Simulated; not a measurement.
The numbers below are computed, except where a source is named.
Q: Pa3+, 88 electrons, occupied as [Rn] 5f1.75 7s0.25 (fractional occupations, a model configuration). Code: a radial shooting solver on a logarithmic mesh with Libxc functionals. Model: Dirac Kohn-Sham, exchange-only B88, spin-unpolarised, spherical densities, finite nucleus; open shells are shared between the two j in proportion to 2j + 1; Fermi nuclear charge, rms radius 5.6995 fm. Some entries of the table are withheld. Estimate them.

orbital,occ.,eigenvalue (eV),<r> (bohr),<r^2> (bohr^2)
1s1/2,2,-112660.8,(1),0.0002703
2s1/2,2,-20973.53,0.05750,0.003988
2p1/2,2,-20238.09,0.04660,0.002751
2p3/2,4,-16612.22,0.05669,0.003917
3s1/2,2,-5290.419,0.1496,0.02579
3p1/2,2,-4951.619,0.1406,0.02317
3p3/2,4,-4118.727,0.1588,0.02931
3d3/2,4,-3572.341,0.1370,(2)
3d5/2,6,-3402.314,0.1424,(3)
4s1/2,2,-1353.986,0.3258,0.1200
4p1/2,2,-1201.017,0.3242,(4)
4p3/2,4,-985.1020,0.3605,(5)
4d3/2,4,-738.7572,0.3579,0.1476
4d5/2,6,-698.9184,0.3688,0.1566
4f5/2,6,-375.4530,0.3597,0.1518
4f7/2,8,-365.1842,0.3651,0.1563
5s1/2,2,-315.3374,0.6829,0.5214
5p1/2,2,-256.3846,0.7114,0.5685
5p3/2,4,-206.0710,0.7907,0.7018
5d3/2,4,-119.4466,0.8909,0.9018
5d5/2,6,-112.0214,0.9193,0.9602
6s1/2,2,-67.4295,1.503,2.518
6p1/2,2,-50.3372,1.671,3.128
6p3/2,4,-41.8038,1.883,3.968
5f5/2,0.75,-24.4770,(6),2.605
5f7/2,1,-23.7124,(7),2.734
6d3/2,0,-22.0443,2.568,7.461
6d5/2,0,-21.2741,2.653,7.956
7s1/2,0.25,-21.2006,3.370,12.59
7p1/2,0,(8),(9),16.65
7p3/2,0,(10),(11),20.03

A: 
(1) 1s1/2 <r> (bohr): 0.01388
(2) 3d3/2 <r^2> (bohr^2): 0.02203
(3) 3d5/2 <r^2> (bohr^2): 0.02366
(4) 4p1/2 <r^2> (bohr^2): 0.1198
(5) 4p3/2 <r^2> (bohr^2): 0.1477
(6) 5f5/2 <r> (bohr): 1.465
(7) 5f7/2 <r> (bohr): 1.500
(8) 7p1/2 eigenvalue (eV): -16.8846
(9) 7p1/2 <r> (bohr): 3.872
(10) 7p3/2 eigenvalue (eV): -15.2606
(11) 7p3/2 <r> (bohr): 4.249

The calculation behind this needed 0.25 s (wall time) on one thread (processor not recorded).
